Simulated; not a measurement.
`NC[SiH2]F` and `F[SiH2][CH2][GeH3]` differ in one atom or group.

PBE0-D4/def2-TZVP geometries, multiplicity 1. Each molecule was computed in one conformer, which needn't be the lowest.

Scalar relativity is left out up to krypton.

```
                             property  `NC[SiH2]F`
LUMO energy (ωB97M-V/def2-TZVPP) / eV         1.92
    HOMO energy (PBE/def2-TZVPP) / eV        -5.70
  HOMO–LUMO gap (PBE/def2-TZVPP) / eV         5.13
   LUMO energy (PBE0/def2-TZVPP) / eV         0.31
HOMO energy (ωB97M-V/def2-TZVPP) / eV        -9.55
   HOMO energy (PBE0/def2-TZVPP) / eV        -7.17
```

What does the change do to each property? (Best estimate.)

Computed: 
| property | `F[SiH2][CH2][GeH3]` | shift |
| --- | --- | --- |
| LUMO energy (ωB97M-V/def2-TZVPP) / eV | 1.78 | -0.14 |
| HOMO energy (PBE/def2-TZVPP) / eV | -7.60 | -1.90 |
| HOMO–LUMO gap (PBE/def2-TZVPP) / eV | 6.81 | 1.68 |
| LUMO energy (PBE0/def2-TZVPP) / eV | 0.06 | -0.25 |
| HOMO energy (ωB97M-V/def2-TZVPP) / eV | -11.10 | -1.55 |
| HOMO energy (PBE0/def2-TZVPP) / eV | -8.91 | -1.74 |

With PBE0 the HOMO falls by 1.74 eV and the LUMO falls by 0.25 eV, so the gap widens by about 1.49 eV. PBE moves the HOMO by -1.90 eV and ωB97M-V by -1.55 eV. The zero-point energy changes by -11.3 kJ/mol with +3 modes.

Positive LUMOs are unbound, so they and the gaps depend on the basis.

Wall-clock times of runs on species here (10 to 11 atoms): PBE0-D4/def2-TZVPP single point (2 runs), 2.7 to 3.6 s each; B97M-V/def2-TZVPP single point (2 runs), 7 to 12 s each; PBE0-D4/def2-TZVP relaxation (2 runs), 17 to 45 s each; PBE0-D4/def2-TZVP vibrational analysis (2 runs), 2.2 to 2.5 min each. They ran on 2 to 4 threads of Arm Neoverse V1 (where recorded). Some hosts were shared, so the times are rough. The program was a development build.
